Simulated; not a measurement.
Program: an electronic-structure code. Geometries: PBE0-D4/def2-TZVP. ΔE: electronic, gas phase. CCSD(T)/CBS adds triple-zeta CCSD(T) − MP2 to the extrapolated MP2 energy (def2 sets, frozen cores). This one scheme is used for every species. Functionals use def2-TZVPP. B3LYP here is the variant with VWN-RPA as its local correlation; programs differ in this. One conformer a species, not always the lowest.

`C[SiH2][AlH][CH2]O` + H–F → `C[SiH2][AlH][F]` + CH₃OH  (ligand exchange at the Al–C bond)

`C[SiH2][AlH][CH2]O`:

Z-matrix (Å, degrees):
```
C
Si 1 1.882
H 1 1.092 2 110.7
H 1 1.092 2 111.1 3 120.3
H 1 1.091 2 109.9 3 -118.8
Al 2 2.456 1 113.4 3 66.2
H 2 1.495 1 109.9 3 -59.0
H 2 1.498 1 109.2 3 -174.1
C 6 1.978 2 119.7 1 27.8
H 6 1.596 2 124.1 1 -153.9
O 9 1.426 6 109.8 2 -0.0
H 9 1.103 6 109.5 2 -122.7
H 9 1.103 6 109.1 2 122.4
H 11 0.960 9 109.0 6 179.4
```

H–F:

```xyz
2

F    -0.112   -0.309    0.322
H     0.112    0.309   -0.322
```

`C[SiH2][AlH][F]`:

Cartesian coordinates in Å:
```
C -0.580 1.416 0.578
Si -0.080 -0.397 0.672
Al 0.791 -1.265 -1.450
F 1.210 -2.865 -1.500
H -0.957 1.762 1.544
H -1.366 1.566 -0.166
H 0.270 2.043 0.301
H -1.253 -1.220 1.091
H 0.958 -0.575 1.731
H 1.008 -0.464 -2.802
```

CH₃OH:

Z-matrix (Å, degrees):
```
C
O 1 1.409
H 1 1.097 2 112.4
H 1 1.090 2 107.0 3 -118.5
H 1 1.097 2 112.4 3 123.0
H 2 0.959 1 108.5 3 -61.6
```

| level | ΔE (kJ/mol) | difference from CCSD(T)/CBS |
| --- | --- | --- |
| PBE-D4 | -195.5 | 9.9 |
| r2SCAN-D4 | -209.7 | -4.3 |
| PBE0-D4 | -197.8 | 7.6 |
| ωB97M-V | -205.2 | 0.2 |
| B2PLYP | -215.7 | -10.3 |
| PBE | -201.3 | 4.1 |
| r2SCAN | -211.6 | -6.2 |
| PBE0 | -203.1 | 2.3 |
| B3LYP | -217.7 | -12.3 |
| HF/def2-TZVPP | -230.2 | -24.8 |
| MP2/def2-TZVPP | -207.7 | -2.3 |
| SCS-MP2/def2-TZVPP | -213.0 | -7.6 |
| CCSD(T)/def2-TZVPP | -205.7 | -0.3 |
| HF/def2-QZVPP | -232.8 | -27.4 |
| SCS-MP2/def2-QZVPP | -213.7 | -8.3 |
| MP2/CBS(def2) | -207.4 | -2.0 |
| CCSD(T)/CBS | -205.4 | 0 |

Largest T1 diagnostic among the species: 0.012.

The D4 term adds +9.0 kJ/mol with B3LYP and +5.3 kJ/mol with PBE0; it sums over pairs of atoms, weighted by their polarisabilities, and B3LYP, whose exchange is more repulsive, gets the larger term. In def2-TZVPP, CCSD(T) changes the Hartree–Fock value by +24.5 kJ/mol (the triples alone add +3.4 kJ/mol) and MP2 changes it by +22.5 kJ/mol.

CCSD(T)/CBS has its own doubt, a few kJ/mol and more with outer-core shells, so smaller differences from it don't rank the levels.

Wall times of runs on species here (2 to 14 atoms): PBE-D4/def2-TZVPP single point (4 runs), 0.2 to 3.6 s each on 2 to 4 threads; B97M-V/def2-TZVPP single point (3 runs), 0.45 to 13 s each on 2 threads; wB97M-V/def2-TZVPP single point (4 runs), 0.55 to 19 s each on 2 to 4 threads; PBE0-D4/def2-TZVP relaxation (4 runs), 0.76 s to 2.2 min each on 2 to 4 threads; MP2/def2-QZVPP single point (2 runs), 27 to 45 s each on 2 to 4 threads; CCSD(T)/def2-TZVPP single point (4 runs), 0.25 s to 15 min each on 2 to 4 threads. The processor was Arm Neoverse V1 (where recorded). Some hosts were shared, so the times are rough. The program was a development build.
